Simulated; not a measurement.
All-electron atom: Yb2+ in [Xe] 4f13 5d1 (not the ground configuration).

Calculated with a radial shooting solver on a logarithmic mesh with Libxc functionals: Dirac Kohn-Sham, PBE, spin-unpolarised, spherical densities, finite nucleus; open shells are shared between the two j in proportion to 2j + 1; Fermi nuclear charge, rms radius 5.3108 fm.

Energy parts (eV):
total: -382955.44
kinetic: 425323.44
electron-nucleus: -949461.72
Hartree: 149180.36
exchange-correlation: -7997.53

Orbitals (lengths in bohr, moments of r in powers of bohr; <r^-3> diverges for s and p1/2; r(90%) holds 90 % of the orbital's charge):
1s1/2: occ. 2; eigenvalue (eV) -61171.59; r(90%) 0.0357; <r> 0.01966
2s1/2: occ. 2; eigenvalue (eV) -10376.39; r(90%) 0.129; <r> 0.08276
2p1/2: occ. 2; eigenvalue (eV) -9899.362; r(90%) 0.114; <r> 0.06872
2p3/2: occ. 4; eigenvalue (eV) -8852.407; <r^-3> 13470; r(90%) 0.124; <r> 0.07622
3s1/2: occ. 2; eigenvalue (eV) -2356.368; r(90%) 0.318; <r> 0.2163
3p1/2: occ. 2; eigenvalue (eV) -2145.577; r(90%) 0.310; <r> 0.2061
3p3/2: occ. 4; eigenvalue (eV) -1923.381; <r^-3> 2975; r(90%) 0.329; <r> 0.2201
3d3/2: occ. 4; eigenvalue (eV) -1564.188; <r^-3> 509.3; r(90%) 0.301; <r> 0.1935
3d5/2: occ. 6; eigenvalue (eV) -1515.649; <r^-3> 441.3; r(90%) 0.307; <r> 0.1978
4s1/2: occ. 2; eigenvalue (eV) -481.4528; r(90%) 0.701; <r> 0.4875
4p1/2: occ. 2; eigenvalue (eV) -396.0769; r(90%) 0.721; <r> 0.4951
4p3/2: occ. 4; eigenvalue (eV) -345.6591; <r^-3> 675.3; r(90%) 0.767; <r> 0.5273
4d3/2: occ. 4; eigenvalue (eV) -205.1149; <r^-3> 99.64; r(90%) 0.830; <r> 0.5520
4d5/2: occ. 6; eigenvalue (eV) -195.9114; <r^-3> 84.69; r(90%) 0.847; <r> 0.5633
4f5/2: occ. 5.57143; eigenvalue (eV) -24.9181; <r^-3> 13.34; r(90%) 1.25; <r> 0.7303
4f7/2: occ. 7.42857; eigenvalue (eV) -23.5253; <r^-3> 12.70; r(90%) 1.28; <r> 0.7452
5s1/2: occ. 2; eigenvalue (eV) -73.7718; r(90%) 1.72; <r> 1.193
5p1/2: occ. 2; eigenvalue (eV) -50.1910; r(90%) 1.96; <r> 1.335
5p3/2: occ. 4; eigenvalue (eV) -43.6998; <r^-3> 85.05; r(90%) 2.12; <r> 1.443
5d3/2: occ. 0.4; eigenvalue (eV) -15.3602; <r^-3> 5.071; r(90%) 3.52; <r> 2.244
5d5/2: occ. 0.6; eigenvalue (eV) -14.9082; <r^-3> 4.194; r(90%) 3.61; <r> 2.306

The highest occupied level is 5d5/2 at -14.908 eV. The density falls to 0.001 e/bohr^3 at r = 3.59 bohr. The electron density at the nucleus is 1.027e+06 e/bohr^3.

The run behind this took 0.2 s of wall time on one thread (processor not recorded).
